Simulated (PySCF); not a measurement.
silylmethoxysilane (CH8OSi2), SMILES [SiH3]CO[SiH3]. Atoms are numbered in the order given.

```xyz
12

Si     1.6543     0.9546    -0.5830
C      0.7484    -0.6991    -0.2988
O     -0.6583    -0.5188    -0.4263
Si    -1.7172    -0.3957     0.8572
H      3.1281     0.7536    -0.4422
H      1.3509     1.4651    -1.9490
H      1.1935     1.9511     0.4257
H      1.0761    -1.4353    -1.0542
H      1.0278    -1.1271     0.6850
H     -1.4355     0.8147     1.6871
H     -3.0781    -0.3043     0.2712
H     -1.6069    -1.5973     1.7404
```

Geometry optimised at B3LYP-D3(BJ)/def2-SVP. Other conformers were not sampled.

Computed with CAM-B3LYP/def2-TZVP (PySCF).

Atomic charges (e):

| atom | Löwdin | Mulliken | IAO | meta-Löwdin |
|---|---|---|---|---|
| Si1 | 0.28 | 0.24 | 0.65 | [?] |
| C2 | -0.47 | -0.17 | -0.32 | -0.21 |
| O3 | 0.04 | -0.38 | -0.66 | -0.63 |
| Si4 | 0.17 | 0.37 | 0.90 | [?] |
| H5 | -0.04 | -0.05 | -0.14 | [?] |
| H6 | -0.04 | -0.04 | -0.13 | [?] |
| H7 | -0.04 | -0.04 | -0.13 | [?] |
| H8 | 0.13 | 0.12 | 0.15 | 0.12 |
| H9 | 0.12 | 0.11 | 0.12 | 0.10 |
| H10 | -0.05 | -0.06 | -0.16 | -0.13 |
| H11 | -0.04 | -0.04 | -0.13 | -0.10 |
| H12 | -0.05 | -0.06 | -0.16 | -0.13 |

Problem. Some entries are withheld; supply them. (The exact figures need the calculation; the answer reports its results.)

Solution. 
- Si1, meta-Löwdin: 0.51
- Si4, meta-Löwdin: 0.76
- H5, meta-Löwdin: -0.10
- H6, meta-Löwdin: -0.09
- H7, meta-Löwdin: -0.10

Problem. Give the Mayer and Wiberg (Löwdin basis) orders of the bonds. (An estimate is asked for; the answer gives what the named calculation found.)

Solution. 
| bond | Mayer | Wiberg |
|---|---|---|
| Si1–C2 | 0.97 | 1.17 |
| C2–O3 | 0.91 | 1.47 |
| O3–Si4 | 1.12 | 1.56 |
| Si1–H5 | 0.95 | 0.95 |
| Si1–H6 | 0.97 | 0.96 |
| Si1–H7 | 0.96 | 0.96 |
| C2–H8 | 0.95 | 0.88 |
| C2–H9 | 0.95 | 0.88 |
| Si4–H10 | 0.95 | 0.97 |
| Si4–H11 | 0.96 | 0.97 |
| Si4–H12 | 0.95 | 0.96 |
